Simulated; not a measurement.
The same path of CH6N2Si + H2O (13 atoms, charge 0, multiplicity 1) was run twice with different band settings. Lost on the way: H1–N2, H6–O7. Made: H1–O7, N5–H6.

Method: UKS PBE-D4/6-31G*.

Relaxed end points:

```xyz
13
Properties=species:S:1:pos:R:3
H 0.407 1.100 1.370
N 0.113 0.118 1.192
C -0.085 -0.217 -0.117
Si -0.889 -1.918 -0.488
N 0.281 0.621 -1.053
H 0.750 2.189 -0.237
O 0.977 2.718 0.589
H -0.319 -0.423 1.934
H -0.810 -2.836 0.698
H -0.176 -2.531 -1.654
H -2.330 -1.723 -0.853
H 0.126 0.243 -1.994
H 1.953 2.659 0.613
```

```xyz
13
Properties=species:S:1:pos:R:3
H 0.585 1.875 1.240
N 0.031 0.136 1.245
C -0.089 -0.247 -0.001
Si -0.888 -1.913 -0.511
N 0.364 0.573 -0.995
H 0.640 1.532 -0.700
O 0.947 2.684 0.761
H -0.296 -0.582 1.901
H -0.719 -2.870 0.629
H -0.255 -2.474 -1.752
H -2.352 -1.718 -0.773
H 0.123 0.392 -1.964
H 1.909 2.613 0.921
```

Common settings: movable images 7; climbing image yes; spring 5.0 eV/Å²; optimiser quadratic models (default); start path through a guess of the saddle point; iteration limit 60; end points relaxed.

| run | force threshold |
| --- | --- |
| 1 | 0.05 eV/Å |
| 2 | 0.5 eV/Å |

(1) What does each run give, and how far can it be trusted?

## Answers

(1) Run 1: converged after 7 iterations, highest image 0.505 eV above the first end. A vibrational analysis at the climbing image gives one clearly imaginary mode, 1379i cm⁻¹: a first-order saddle point.
Run 2: converged after 4 iterations, highest image 0.512 eV above the first end. The threshold of 0.5 eV/Å is loose, so the images may lie well off the minimum-energy path. The order of the stationary point at the top wasn't checked.
The orbitals were unrestricted but ended closed-shell.

Wall time of the runs: PBE-D4/6-31G* relaxation (2 runs, 13 atoms), 27 to 32 s each; PBE-D4/6-31G* vibrational analysis, 2 min; PBE-D4/6-31G* path search (2 runs, 13 atoms), 1.7 to 2.6 min each. They ran on 4 threads of Arm Neoverse N1. Launch command: `dft run input.yaml --threads 4 --pin off --max-ram 5120MiB --backend cpu --events-out ev --progress --plain --runs-dir out`. The times give a sense of scale, and aren't a controlled comparison. The hosts were shared, so the times are rough. The program was a development build.
